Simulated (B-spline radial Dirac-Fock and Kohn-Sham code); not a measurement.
**Core-level shifts of berkelium with charge state**

The computed values come from a B-spline atomic structure program: relaxed Dirac-Fock hole states (ΔSCF) with Breit and QED corrections and a finite nucleus. Each ion is free and in its tabulated ground configuration. Correlation and solid-state effects are left out.

Reference: Bk¹¹⁺, [Xe] 4f14 5d10 5f4 6s2 6p2, with 3s 6753.0 eV, 4s 1952.3 eV, 4p1/2 1765.3 eV, 4f7/2 694.4 eV, 5d3/2 320.8 eV, Kα1 (K-L3) 112114.7 eV, Kβ1 (K-M3) 126563.6 eV, Lα1 (L3-M5) 15304.4 eV. Shifts from it, in eV (a dash: the subshell is empty, belongs to an open shell averaged over j, or its hole state is left out as unreliable):

```
  ion               configuration      3s      4s   4p1/2   4f7/2   5d3/2    Kα1    Kβ1    Lα1
Bk¹²⁺  [Xe] 4f14 5d10 5f3 6s2 6p2   +27.6   +27.1   +27.1   +26.8   +23.9  -0.52  -0.91  -0.36
Bk¹³⁺  [Xe] 4f14 5d10 5f2 6s2 6p2   +56.3   +55.2   +55.1   +54.7   +48.4  -1.09  -1.86  -0.74
Bk¹⁴⁺  [Xe] 4f14 5d10 5f2 6s2 6p1   +78.6   +77.0   +76.9   +76.5   +68.9  -0.43  -0.73  -0.35
Bk¹⁵⁺      [Xe] 4f14 5d10 5f2 6s2  +101.4   +99.3   +99.3   +98.8   +89.8  +0.28  +0.48  +0.07
Bk¹⁶⁺      [Xe] 4f14 5d10 5f1 6s2  +132.5  +129.6  +129.5  +128.8  +115.9  -0.27  -0.41  -0.27
Bk¹⁷⁺          [Xe] 4f14 5d10 6s2  +164.6  +160.9  +160.7  +159.7  +142.7  -0.84  -1.33  -0.62
Bk¹⁸⁺          [Xe] 4f14 5d10 6s1  +190.8  +186.3  +186.6  +185.5  +166.3  -0.26  -0.21  -0.17
```

Over this range M1 (3s) moves by +190.8 eV and Kα1 by -0.3 eV: a line is a difference of two levels that shift in the same direction.
